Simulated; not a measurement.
Values are calculated unless marked as measured or tabulated.
All-electron atom: Ac5+ in [Hg] 6p(1/2: 2, 3/2: 2). Code: a radial shooting solver on a logarithmic mesh with Libxc functionals. Model: Dirac Kohn-Sham, PBE, spin-unpolarised, spherical densities, finite nucleus; Fermi nuclear charge, rms radius 5.6697 fm.

Normalised radial functions P(r) = r R(r) (large component), r in bohr:

r            5p3/2
0.0007576   0.0015
0.00101     0.0026
0.001359    0.0045
0.001827    0.0077
0.002436    0.0130
0.003275    0.0219
0.004404    0.0363
0.00592     0.0593
0.007896    0.0932
0.01062     0.1434
0.01427     0.2104
0.01904     0.2862
0.0256      0.3552
0.03441     0.3743
0.0459      0.2897
0.06171     0.0561
0.08296    -0.2791
0.1115     -0.5144
0.1488     -0.3805
0.2         0.1801
0.2689      0.7112
0.3587      0.5612
0.4822     -0.3280
0.6483     -1.1748
0.8647     -1.2621
1.163      -0.7519
1.563      -0.2594
2.102      -0.0484
2.803      -0.0045
3.768      -0.0001
5.067      0.0000

5p3/2: eigenvalue -211.99 eV, 3 radial nodes at r = 0.0651, 0.184, 0.439 bohr, <r> = 0.827 bohr, 90 % of the charge inside 1.18 bohr.

Run time: the run behind this took 0.18 s of wall time on one thread (processor not recorded).
